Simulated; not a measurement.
Bi4+, configuration [Xe] 4f14 5d10 6s1.

Calculated with a radial shooting solver on a logarithmic mesh with Libxc functionals: Dirac Kohn-Sham, PBEsol, spin-unpolarised, spherical densities, finite nucleus; Fermi nuclear charge, rms radius 5.5211 fm.

Energy parts (hartree):
total: -21565.7393
kinetic: 25186.4694
electron-nucleus: -54535.5645
Hartree: 8174.9098
exchange-correlation: -391.5541

Orbitals (lengths in bohr, moments of r in powers of bohr; r(max) is where P^2 peaks; r(90%) holds 90 % of the orbital's charge):
orbital	occ.	eigenvalue (hartree)	r(max)	<r^4>	r(90%)	small-component weight
1s1/2	2	-3324.433	0.009664	3.336e-07	0.0290	1.00e-01
2s1/2	2	-598.0879	0.05644	0.00004754	0.103	2.32e-02
2p1/2	2	-575.0292	0.04119	0.00002791	0.0902	2.33e-02
2p3/2	4	-489.8372	0.04902	0.00004566	0.102	2.05e-02
3s1/2	2	-145.4998	0.1588	0.001713	0.252	7.83e-03
3p1/2	2	-135.0067	0.1478	0.001479	0.244	7.78e-03
3p3/2	4	-115.9346	0.1636	0.002123	0.266	6.94e-03
3d3/2	4	-98.61548	0.1269	0.001386	0.240	6.83e-03
3d5/2	6	-94.57009	0.1312	0.001543	0.247	6.61e-03
4s1/2	2	-34.54643	0.3565	0.03722	0.541	2.71e-03
4p1/2	2	-29.97219	0.3537	0.03906	0.549	2.62e-03
4p3/2	4	-25.26811	0.3856	0.05513	0.598	2.29e-03
4d3/2	4	-17.79737	0.3763	0.06290	0.620	2.09e-03
4d5/2	6	-16.91905	0.3860	0.06962	0.635	2.01e-03
4f5/2	6	-7.22051	0.3397	0.1012	0.693	1.65e-03
4f7/2	8	-7.01860	0.3441	0.1069	0.703	1.62e-03
5s1/2	2	-7.28567	0.7715	0.8581	1.18	7.47e-04
5p1/2	2	-5.69483	0.8066	1.139	1.27	6.60e-04
5p3/2	4	-4.78353	0.8828	1.672	1.40	5.57e-04
5d3/2	4	-2.54720	1.014	4.144	1.76	3.75e-04
5d5/2	6	-2.43260	1.043	4.695	1.82	3.54e-04
6s1/2	1	-1.87102	1.778	25.37	2.77	1.54e-04

The highest occupied level is 6s1/2 at -50.913 eV. The electron density at the nucleus is 2.965e+06 e/bohr^3. Summed over all electrons, <r^2> = 35.84 bohr^2, which gives a Langevin (diamagnetic) susceptibility term of -28.4 x 10^-6 cm^3/mol. For comparison, the ionisation energy in NIST's Atomic Spectra Database is 54.86 eV (measured). In exact Kohn-Sham theory the highest level is minus the ionisation energy, but local and semilocal functionals leave it too shallow, through self-interaction and a potential that decays too fast; potentials with the right tail come closer.

Beside tabulated values, note that spin-unpolarised runs miss the spin-polarisation part of the exchange energy of open shells.

Timing: the run behind this took 0.18 s on one thread (processor not recorded).
